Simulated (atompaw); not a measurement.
**PBE PAW (atompaw) dataset for promethium, scalar-relativistic all-electron reference.**

Input for atompaw 4.2.0.5:

```
Pm 61
GGA-PBE scalarrelativistic loggrid 2001 logderivrange -5 5 251
6 6 5 4 0 0
6 0 1.75
6 1 0.25
5 2 1
4 3 4
0 0 0
c
c
c
c
v
v
c
c
c
v
v
c
c
v
c
2
3.00 2.90 2.50 2.60
n
n
y
3.75
n
custom rrkj gramschmidtortho gaussian
3 0 ultrasoft
1.80
3.00
1.95
3.00
3.00
3.00
PWSCFOUT
UPFDX 0.0125d0 UPFXMIN -7.d0 UPFZMESH 61.d0
END
```

Command:

```bash
atompaw < Pm.input > Pm.log
```

Resulting log (summary file):

```
[... start of the log left out ...]
   Valence                  :     -513.00206353111548

 PAW parameters:
       lmax =            2
         rc =    3.0147036244253580
        irc =         1515
   rc_shape =    2.9147118016843407
    rc_vloc =    2.5126949783284545
    rc_core =    2.6164875860623056
   Vloc: Non norm-conserving form with l= 3;e=   0.0000E+00
   Projector type: RRKJ pseudization + Gram-Schmidt ortho.
   Gaussian compensation charge shape with gausstol =   1.0000E-04

 Number of basis functions     6
 No.   n  nodes  l      Energy         Cp coeff         Occ
  1    5    4    0   -0.3346290E+01  0.1000000E+01  0.2000000E+01
  2    6    5    0   -0.3023031E+00  0.9023989E+00  0.1750000E+01
  3    5    3    1   -0.1885837E+01  0.1000000E+01  0.6000000E+01
  4    6    4    1   -0.1094003E+00  0.8063948E-01  0.2500000E+00
  5    5    2    2   -0.2270103E+00  0.1000000E+01  0.1000000E+01
  6  999    3    2    0.3750000E+01  0.1829815E+01  0.0000000E+00

 Eigenvalues of overlap operator (in the basis of projectors):
    1       -5.24946782E-01
    2        2.46306100E-02
    3        1.98140414E+00
    4        2.92538554E+00
    5        6.76634787E+01
    6        4.24303195E+03

The overlap operator has at least one negative eigenvalue!
It might be not positive definite...
Program is stopping.
This probably means that your projectors are too similar
or that your PAW basis is incomplete.
Advice: try to change your input parameters (f.i. : reference energies).
```

The run stopped because the overlap operator built from these waves and projectors is not positive definite.

The run took about 16 s on one core of a shared server CPU.
